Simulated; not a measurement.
Two members of one family (Rs-LiCl), computed with an electronic-structure code in the gas phase. The two geometries come from different levels. Binding counts from free atoms in the multiplicity of their measured ground term, without zero-point energy. The structures are stationary points that may keep the symmetry of their start.

First: 1x4x4 LiCl rock-salt block, 1x4x4 (singlet, charge 0, PBE0-D4/def2-SVP geometry).

```csv
atom,x (Å),y (Å),z (Å)
Li1,-2.560,-3.435,0.614
Cl2,-2.175,-1.880,2.112
Li3,-0.347,-0.992,3.193
Cl4,0.304,0.587,4.564
Cl5,-1.470,-3.004,-1.239
Li6,-0.892,-1.191,0.213
Cl7,1.109,-0.597,1.290
Li8,1.364,1.301,2.784
Li9,-1.362,-1.302,-2.785
Cl10,-1.111,0.598,-1.293
Li11,0.887,1.194,-0.214
Cl12,1.469,3.005,1.240
Cl13,-0.299,-0.591,-4.564
Li14,0.348,0.991,-3.194
Cl15,2.174,1.882,-2.112
Li16,2.561,3.435,-0.612
```

```csv
level,HOMO (eV),LUMO (eV),gap (eV),binding per atom (eV)
PBE-D4/def2-SVP,-6.23,-1.57,4.66,3.32
PBE-D4/def2-TZVP,-6.47,-1.61,4.85,3.17
r2SCAN-D4/def2-TZVP,-6.81,-0.95,5.86,3.20
B3LYP-D4/6-31G,-7.65,-1.47,6.19,3.09
PBE0-D4/def2-SVP,-7.63,-1.03,6.60,3.30
```

Second: 2x3x3 LiCl rock-salt block, 2x3x3 (singlet, charge 0, PBE-D4/def2-SVP geometry).

```xyz
18

Li   -0.0567   -3.2440   -0.4404
Cl    1.2392   -2.3510    1.2447
Li    2.4887   -0.5859    2.0451
Cl   -2.0436   -2.0944   -0.2206
Li   -0.5304   -0.5176    1.0959
Cl    0.8785    0.9559    2.6318
Li   -3.2315   -0.1394   -0.5092
Cl   -2.4043    1.2125    1.1664
Li   -0.6861    2.5186    1.9763
Cl    0.8681   -2.6035   -2.3993
Li    2.1325   -1.2238   -0.8760
Cl    3.6232    0.2738    0.2910
Li   -0.9154   -0.9850   -2.2376
Cl    0.4716    0.4600   -0.9742
Li    1.7977    1.8469    0.4121
Cl   -2.5680    0.7573   -2.4731
Li   -1.2502    2.0857   -0.9495
Cl    0.1866    3.6340    0.2166
```

Question: Estimate the same table for the second.

Answer: 
| level | HOMO (eV) | LUMO (eV) | gap (eV) | binding per atom (eV) |
| --- | --- | --- | --- | --- |
| PBE-D4/def2-SVP | -6.91 | -1.20 | 5.71 | 3.42 |
| PBE-D4/def2-TZVP | -7.05 | -1.25 | 5.80 | 3.24 |
| r2SCAN-D4/def2-TZVP | -7.40 | -0.66 | 6.74 | 3.29 |
| B3LYP-D4/6-31G | -8.40 | -1.03 | 7.37 | 3.19 |
| PBE0-D4/def2-SVP | -8.31 | -0.63 | 7.67 | 3.40 |

Cost: 17 timed runs behind this (inputs of 16 to 18 atoms) needed 6.5 s to 3 min of wall time each (median 18 s), on 4 threads of Arm Neoverse V1 or Intel Xeon at 2.7 GHz. For example: PBE-D4/def2-SVP single point (2 runs, 16 to 18 atoms), 6.5 to 10 s each; B3LYP-D4/6-31G single point (2 runs, 16 to 18 atoms), 10 to 16 s each; PBE-D4/def2-TZVP single point (5 runs, 16 to 18 atoms), 11 to 50 s each; r2SCAN-D4/def2-TZVP single point (2 runs, 16 to 18 atoms), 24 to 41 s each; PBE0-D4/def2-TZVP single point (2 runs, 16 to 18 atoms), 34 to 81 s each; PBE0-D4/def2-SVP relaxation (16 atoms), 3 min. This isn't a like-for-like benchmark. The hosts were shared with other jobs. The program was a development build.
